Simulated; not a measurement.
Reaction (ligand exchange at a Ga–O bond): `C[O][Ga]([NH2])[F]` + HCl → `[NH2][Ga]([F])[Cl]` + CH₃OH

Computed with an electronic-structure code on PBE0-D4/def2-TZVP structures; ΔE is electronic, products minus reactants. CCSD(T)/CBS is the MP2 limit (def2-TZVPP, def2-QZVPP) plus CCSD(T) − MP2 in def2-TZVPP, frozen cores. This one scheme is used for every species. Functionals use def2-TZVPP. For Ga outer-core shells are correlated without core-valence functions, which leaves a few kJ/mol of doubt a bond. Scalar relativity is left out up to krypton. Each species was taken in one conformer, which may not be the lowest.

| level | ΔE (kJ/mol) |
| --- | --- |
| r2SCAN-D4 | -65.0 |
| MP2/def2-TZVPP | -59.1 |
| SCS-MP2/def2-TZVPP | -58.4 |
| CCSD(T)/def2-TZVPP | -58.4 |

(1) What does CCSD(T)/CBS give? (An estimate is asked.)

Largest T1 diagnostic among the species: 0.013.

## Answers

(1) The program gave: -61.7 kJ/mol. The listed levels differ from it by -3.3, 2.6, 3.3, 3.3 kJ/mol.

From PBE to PBE0 (25 % exact exchange), in def2-TZVPP and without D4, ΔE moves by −5.2 kJ/mol. In def2-TZVPP, CCSD(T) changes the Hartree–Fock value by +18.2 kJ/mol (the triples alone add +1.8 kJ/mol) and MP2 changes it by +17.6 kJ/mol.

CCSD(T)/CBS has its own doubt, a few kJ/mol and more with outer-core shells, so smaller differences from it don't rank the levels.

Wall times of runs on species here (2 to 10 atoms): PBE0-D4/def2-TZVPP single point (4 runs), 0.2 to 4 s each; CCSD(T)/def2-QZVPP single point (2 runs), 0.95 to 87 s each. They ran on 2 threads of AMD EPYC 7R13 (where recorded). Some hosts were shared with other jobs. The program was a development build.
